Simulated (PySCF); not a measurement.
Cl3Ti, charge +1, multiplicity 1. Atoms are numbered in the order given.

```xyz
4

Ti     0.0000     0.0000     0.4818
Cl     1.7134     0.9892    -0.2078
Cl     0.0000    -1.9785    -0.2078
Cl    -1.7134     0.9892    -0.2078
```
Charge +1, spin multiplicity 1.

Geometry optimised at PBE0-D3(BJ)/def2-SVP. The multiplicity is an assumed one; other spin states were not compared. The isomer is the one that the SMILES or the coordinates give; other isomers of the formula were not compared.

Calculation: CAM-B3LYP/def2-TZVPD in PySCF.

Mulliken values depend strongly on the basis, most of all with diffuse functions as here. ESP charges are fitted to the potential on shells at 1.4 to 2.0 van der Waals radii. Atomic charges (e):

| atom | meta-Löwdin | Mulliken | IAO | ESP fit |
|---|---|---|---|---|
| Ti1 | 1.31 | 1.34 | 1.32 | 1.18 |
| Cl2 | -0.10 | -0.11 | -0.11 | -0.06 |
| Cl3 | -0.10 | -0.11 | -0.11 | -0.06 |
| Cl4 | -0.10 | -0.11 | -0.11 | -0.06 |
